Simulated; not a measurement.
Reactions of CH$_{5}$FSiZn, SMILES `FC[SiH2][ZnH]`.

Program: an electronic-structure code. Geometries: PBE0-D4/def2-TZVP. ΔE: electronic, gas phase. CCSD(T)/CBS adds triple-zeta CCSD(T) − MP2 to the extrapolated MP2 energy (def2 sets, frozen cores). This one scheme is used for every species. Functionals use def2-TZVPP. B3LYP here is the variant with VWN-RPA as its local correlation; programs differ in this. def2 core potentials past Kr. For In, Sn outer-core shells are correlated without core-valence functions, which leaves a few kJ/mol of doubt a bond. Scalar relativity is left out up to krypton. Each species was taken in one conformer, which may not be the lowest. Close contacts that the SMILES don't draw, and that count in the energies: Zn···N 2.18 Å in `NB([SiH3])[O][ZnH]`; F···Al 2.06 Å in `[CH3][AlH][SiH2]CF`.

| reaction | r2SCAN-D4 (eV) | B3LYP-D4 (eV) | PBE0-D4 (eV) |
| --- | --- | --- | --- |
| `FC[SiH2][ZnH]` + `FCO[SiH3]` → `FC[O][ZnH]` + `FC[SiH2][SiH3]` | 0.29 | 0.39 | 0.33 |
| `FC[SiH2][ZnH]` + `[OH][Al]([F])[SiH3]` → `FC[SiH2][SiH3]` + `[OH][Al]([F])[ZnH]` | -0.04 | -0.07 | -0.05 |
| `FC[SiH2][ZnH]` + `COB(N)[SiH3]` → `NB([SiH3])[O][ZnH]` + `C[SiH2]CF` | -1.10 | -0.95 | -0.95 |
| `FC[SiH2][ZnH]` + `[CH3][AlH2]` → `[CH3][AlH][SiH2]CF` + `[ZnH2]` | -0.12 | -0.02 | -0.05 |
| `FC[SiH2][ZnH]` + `[CH3][SnH3]` → `[CH3][ZnH]` + `FC[SiH2][SnH3]` | -0.11 | -0.08 | -0.09 |
| `FC[SiH2][ZnH]` + `[OH][InH][F]` → `[OH][InH][ZnH]` + `FC[SiH2]F` | -1.14 | -1.23 | -1.15 |
| `FC[SiH2][ZnH]` + `F[SiH2]O[SiH3]` → `[SiH3][O][ZnH]` + `FC[SiH2][SiH2]F` | 0.84 | 0.89 | 0.85 |
| `FC[SiH2][ZnH]` + `BCOC(F)F` → `FC(F)[O][ZnH]` + `BC[SiH2]CF` | -1.79 | -1.71 | -1.66 |
| `FC[SiH2][ZnH]` + `CN[SiH2]O` → `O[SiH2][SiH2]CF` + `C[NH][ZnH]` | 0.84 | 0.90 | 0.88 |
| `FC[SiH2][ZnH]` + `C[SiH2]N[SiH2]F` → `FC[SiH2][SiH2]F` + `C[SiH2][NH][ZnH]` | 0.73 | 0.78 | 0.76 |

(1) Give the CCSD(T)/CBS values in the same order. (Estimate.)

Largest T1 diagnostic: 0.017, for `[OH][InH][F]`.

## Answers

(1) The calculation gave: 0.34, -0.06, -1.19, -0.05, -0.09, -1.23, 0.86, -1.83, 0.88, 0.75 eV.

Wall times of runs on species here (3 to 13 atoms): PBE0-D4/def2-TZVPP single point (29 runs), 0.75 to 5.5 s each on 2 to 4 threads; r2SCAN-D4/def2-TZVPP single point (29 runs), 1.4 to 8.5 s each on 2 to 4 threads; PBE0-D4/def2-TZVP relaxation (29 runs), 3.4 s to 2.2 min each on 2 to 4 threads; CCSD(T)/def2-TZVPP single point (18 runs), 6 s to 8.8 min each on 2 to 4 threads, plus one NVIDIA H100 GPU for one of the runs. They ran on various AMD EPYC, Arm Neoverse and Intel Xeon processors (where recorded). Some hosts and some GPUs were shared with other jobs. The program was a development build.
